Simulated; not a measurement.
Neutral moscovium, configuration [Rn] 5f14 6d9 7s2 7p4 (a chosen configuration; the ground configuration is not known).

Calculated with a radial shooting solver on a logarithmic mesh with Libxc functionals: scalar-relativistic Kohn-Sham, SCAN, spin-polarised, spherical densities, finite nucleus; open shells are filled with parallel spins first (spin-orbit coupling, left out, can overturn this in heavy ions); meta-GGA in the generalised Kohn-Sham scheme; Fermi nuclear charge, rms radius 6.1 fm (estimated from 0.836 A^(1/3) + 0.57 fm).

Energy parts (eV):
| part | energy |
|---|---|
| total | -1372365.64 |
| kinetic | 1862594.35 |
| electron-nucleus | -3698032.92 |
| Hartree | 482635.66 |
| exchange-correlation | -19562.73 |

Orbitals (lengths in bohr, moments of r in powers of bohr):
orbital  occ.  eigenvalue (eV)      <r^2>
1s up       1        -207052.5  0.0001275
1s down     1        -207052.5  0.0001275
2s up       1        -42789.49   0.001845
2s down     1        -42789.44   0.001845
2p up       3        -31482.09   0.001988
2p down     3        -31482.03   0.001988
3s up       1        -11572.93    0.01208
3s down     1        -11572.88    0.01208
3p up       3        -8563.044    0.01490
3p down     3        -8562.999    0.01490
3d up       5        -6835.226    0.01283
3d down     5        -6835.165    0.01283
4s up       1        -3369.546    0.05395
4s down     1        -3369.456    0.05395
4p up       3        -2396.238    0.06961
4p down     3        -2396.177    0.06961
4d up       5        -1736.967    0.07534
4d down     5        -1736.890    0.07534
4f up       7        -1140.266    0.06771
4f down     7        -1140.182    0.06771
5s up       1        -905.8958     0.2067
5s down     1        -905.7174     0.2067
5p up       3        -581.2049     0.2800
5p down     3        -581.1210     0.2801
5d up       5        -337.8053     0.3561
5d down     5        -337.7303     0.3560
5f up       7        -117.1310     0.4961
5f down     7        -116.9418     0.4949
6s up       1        -180.1805     0.8313
6s down     1        -179.5292     0.8288
6p up       3         -90.4703      1.291
6p down     3         -89.4947      1.291
6d up       5         -25.5795      2.380
6d down     4         -24.6847      2.377
7s up       1         -21.0554      4.736
7s down     1         -20.3599      4.582
7p up       3          -6.0189      10.37
7p down     1          -4.6731      10.67

The highest occupied level is 7p down at -4.673 eV. The spin density at the nucleus is -181.7 e/bohr^3 (1s -3.9, 2s -1.3, 3s 4.4, 4s 15.1, 5s 15.2, 6s -127.9, 7s -83.3). The electron density at the nucleus is 5.382e+07 e/bohr^3 (large components only). Summed over all electrons, <r^2> = 96.99 bohr^2, which gives a Langevin (diamagnetic) susceptibility term of -76.8 x 10^-6 cm^3/mol. Spin moment in Bohr magnetons: 3. The density falls to 0.001 e/bohr^3 at r = 4.89 bohr.

Cost: the calculation behind this needed 0.48 s of wall time on one thread (processor not recorded).
